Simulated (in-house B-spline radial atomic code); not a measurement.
Checks on a self-consistent run for neutral thorium, [Rn] (6d3/2)1 7s2 (8p1/2)1. Computed with a radial B-spline atomic code at the basis-set limit: Dirac-Hartree-Fock, average of the jj configuration, Fermi nucleus of rms radius 5.7848 fm.

| orbital | q | ε (Eh) | <1/r> | <r²> | small-component weight |
| --- | --- | --- | --- | --- | --- |
| 1s1/2 | 2 | -4058.61181 | 117.798 | 0.000278625 | 0.12093 |
| 2s1/2 | 2 | -758.73810 | 29.6546 | 0.00411734 | 0.028399 |
| 2p1/2 | 2 | -730.08507 | 29.5684 | 0.00285731 | 0.028496 |
| 2p3/2 | 4 | -603.77359 | 22.2036 | 0.00402208 | 0.02432 |
| 3s1/2 | 2 | -193.29626 | 10.8265 | 0.0265759 | 0.0097326 |
| 3p1/2 | 2 | -180.32265 | 10.7223 | 0.0239824 | 0.0096729 |
| 3p3/2 | 4 | -151.08077 | 8.78739 | 0.0301034 | 0.0084639 |
| 3d3/2 | 4 | -130.49601 | 8.66988 | 0.0227282 | 0.0083185 |
| 3d5/2 | 6 | -124.54263 | 8.26959 | 0.0243655 | 0.0080079 |
| 4s1/2 | 2 | -50.37869 | 4.62095 | 0.123983 | 0.0034725 |
| 4p1/2 | 2 | -44.53427 | 4.50966 | 0.124258 | 0.003373 |
| 4p3/2 | 4 | -36.90053 | 3.867 | 0.151285 | 0.0029415 |
| 4d3/2 | 4 | -27.50979 | 3.67786 | 0.152024 | 0.0027232 |
| 4d5/2 | 6 | -26.08552 | 3.53823 | 0.160883 | 0.0026089 |
| 4f5/2 | 6 | -13.71962 | 3.24838 | 0.157987 | 0.0022457 |
| 4f7/2 | 8 | -13.36091 | 3.19607 | 0.162496 | 0.002199 |
| 5s1/2 | 2 | -11.75229 | 2.00598 | 0.550305 | 0.0010505 |
| 5p1/2 | 2 | -9.43544 | 1.89669 | 0.60275 | 0.00096453 |
| 5p3/2 | 4 | -7.68923 | 1.66711 | 0.731618 | 0.00082365 |
| 5d3/2 | 4 | -4.16649 | 1.44506 | 0.946899 | 0.00064391 |
| 5d5/2 | 6 | -3.89977 | 1.39297 | 1.00579 | 0.00060864 |
| 6s1/2 | 2 | -2.24943 | 0.849559 | 2.68916 | 0.00025432 |
| 6p1/2 | 2 | -1.50425 | 0.757645 | 3.3458 | 0.00020699 |
| 6p3/2 | 4 | -1.16669 | 0.66624 | 4.17278 | 0.0001668 |
| 6d3/2 | 1 | -0.39288 | 0.454415 | 8.94539 | 7.8026e-05 |
| 7s1/2 | 2 | -0.33951 | 0.321977 | 16.9592 | 4.091e-05 |
| 8p1/2 | 1 | -0.05359 | 0.0901948 | 205.508 | 3.2604e-06 |

Electron-electron repulsion V_ee = 9459.9149 hartree.

(1) What total energy follows from the eigenvalues?

(2) Does the Dirac virial theorem hold?

(3) What diamagnetic shielding (Lamb formula) and susceptibility (Langevin formula) do the radii give?

Answers

(1) The eigenvalues count the repulsion twice, so E = Σqε - V_ee = -17050.447 - 9459.915 = -26510.362 hartree; the run printed -26510.362.

(2) For a point nucleus E = -2c²Σq·w, with w the small-component weight. Here Σq·w = 0.70529 and c = 137.0360, so the ratio E/(-2c²Σq·w) is 1.000804; the finite nucleus accounts for the departure from 1.

(3) σ = (α²/3)Σq<1/r> = 755.809/(3·137.036²) = 13416 ppm, and χ = -0.79199×10⁻⁶·Σq<r²> = -235.7×10⁻⁶ cm³/mol with Σq<r²> = 297.6 bohr². Both are non-relativistic formulas without the paramagnetism of open shells; for so heavy an element the full relativistic shielding is larger by tens of per cent and can be twice as large.

The run behind this took 3.5 s of wall time on one thread (processor not recorded).
